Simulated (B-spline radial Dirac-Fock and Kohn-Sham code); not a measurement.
Method: multi-electron Dirac-Fock with separately optimised hole states, Breit and Lamb-shift corrections added in first order. Computed with a radial finite-basis atomic code. Electron correlation is not included.

**Question.** An atom or ion in its tabulated ground configuration has these computed binding energies (the last is its least bound level). Which is it?

| level | binding energy (eV) |
| --- | --- |
| K | 140477.5 |
| L1 | 35090.2 |
| L2,3 | 31333.3 |

**Answer.** Cm⁹⁰⁺: Z = 96 with 6 electrons, [He] 2s2 2p2. The hydrogen-like estimate √(E/Ry) = 101.6 for the K level lies 5.6 above Z (screening lowers it, relativity raises it); the outermost level, at 31333.3 eV, fixes the charge.

**Question.** An atom or ion in its tabulated ground configuration has these computed binding energies (the last is its least bound level). Which is it?

```
level  binding energy (eV)
   1s             136625.5
2p1/2              26780.3
3d3/2               6118.5
3d5/2               5879.1
4p1/2               3152.2
4d3/2               2496.5
   4f               2046.6
```

**Answer.** Cf⁴²⁺: Z = 98 with 56 electrons, [Kr] 4d10 4f10. The hydrogen-like estimate √(E/Ry) = 100.2 for the K level lies 2.2 above Z (screening lowers it, relativity raises it); the outermost level, at 2046.6 eV, fixes the charge.

**Question.** Identify the element and charge state from the binding energies below (tabulated ground configuration; the least bound level is included).

```tsv
level	binding energy (eV)
1s	182399.1
2s	43791.4
2p1/2	42828.0
3s	17208.2
3p	15225.7
```

**Answer.** Hs⁹¹⁺: Z = 108 with 17 electrons, [Ne] 3s2 3p5. The hydrogen-like estimate √(E/Ry) = 115.8 for the K level lies 7.8 above Z (screening lowers it, relativity raises it); the outermost level, at 15225.7 eV, fixes the charge.
